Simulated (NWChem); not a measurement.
```csv
,SMILES,formula,geometry optimised at
A,[F][Y]([F])[F],YF3,PBE-D3(BJ)/def2-SVP
B,C#CS(C)(=O)=O,C3H4O2S,B3LYP/6-31G* (spherical d)
C,Cl[Si](Cl)(N)N,SiN2H4Cl2,B3LYP/6-31G* (spherical d)
D,[Cd]=[S],CdS,PBE-D3(BJ)/def2-SVP
```

Rank by dipole moment, lowest first, as NWChem gives it at B3LYP/def2-SVP; def2 core potentials past Kr. Flexible species stand in one conformer each, which need not be the lowest.

A (1.22 D), C (2.45 D), B (4.44 D), D (5.05 D)
